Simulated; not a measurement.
Reactions of BGeH5OSi, SMILES `[GeH3][SiH]1BO1`.

Computed with an electronic-structure code on PBE0-D4/def2-TZVP structures; ΔE is electronic, products minus reactants. CCSD(T)/CBS is the MP2 limit (def2-TZVPP, def2-QZVPP) plus CCSD(T) − MP2 in def2-TZVPP, frozen cores. This one scheme is used for every species. Functionals use def2-TZVPP. For Ge, Se outer-core shells are correlated without core-valence functions, which leaves a few kJ/mol of doubt a bond. Scalar relativity is left out up to krypton. Each species was taken in one conformer, which may not be the lowest.

| reaction | MP2/CBS(def2) (kJ/mol) | ωB97X-V (kJ/mol) | PBE-D4 (kJ/mol) | CCSD/CBS(def2) (kJ/mol) |
| --- | --- | --- | --- | --- |
| `[GeH3][SiH]1BO1` + H–F → `F[SiH]1BO1` + GeH₄ | -116 | -124 | -100 | -119 |
| `[GeH3][SiH]1BO1` + `C=C([SiH3])[SeH]` → `C=[C]([GeH3])[SeH]` + `[SiH3][SiH]1BO1` | 29 | 26 | 27 | 28 |
| `[GeH3][SiH]1BO1` + H₂Se → `[SeH][SiH]1BO1` + GeH₄ | -59 | -52 | -46 | -52 |
| `[GeH3][SiH]1BO1` + H₂ → `B1O[SiH2]1` + GeH₄ | 5 | -5 | 11 | -4 |
| `[GeH3][SiH]1BO1` + `O=CO` → `O=C[O][GeH3]` + `B1O[SiH2]1` | -16 | -17 | 4 | -14 |
| `[GeH3][SiH]1BO1` + `BN([SiH3])C=C` → `[SiH3][SiH]1BO1` + `B[N]([GeH3])C=C` | 50 | 46 | 43 | 49 |
| `[GeH3][SiH]1BO1` + `OCF` → `OC[SiH]1BO1` + `[F][GeH3]` | -68 | -59 | -47 | -60 |
| `[GeH3][SiH]1BO1` + `CC=[Se]` → `C[C]([GeH3])=[Se]` + `B1O[SiH2]1` | 23 | 34 | 43 | 32 |
| `[GeH3][SiH]1BO1` + `BNCC` → `B[SiH]1BO1` + `CC[NH][GeH3]` | 185 | 183 | 183 | 182 |
| `[GeH3][SiH]1BO1` + H₂S → `S[SiH]1BO1` + GeH₄ | -53 | -49 | -42 | -47 |

Question: Give the CCSD(T)/CBS values in the same order. (Estimate.)

Answer: the program gave: -115, 27, -52, 1, -13, 47, -59, 31, 182, -47 kJ/mol.

Largest T1 diagnostic: 0.021, for `B[SiH]1BO1`.

Wall times of runs on species here (2 to 13 atoms): PBE-D4/def2-TZVPP single point (25 runs), 0.1 to 9.5 s each on 2 to 4 threads, plus one NVIDIA H100 GPU for 2 of the runs; PBE0-D4/def2-TZVP vibrational analysis (21 runs), 0.15 s to 5 min each on 2 to 4 threads, plus one NVIDIA H100 GPU for 3 of the runs. They ran on various AMD EPYC, Arm Neoverse and Intel Xeon processors (where recorded). Some hosts and some GPUs were shared, and the program was a development build.
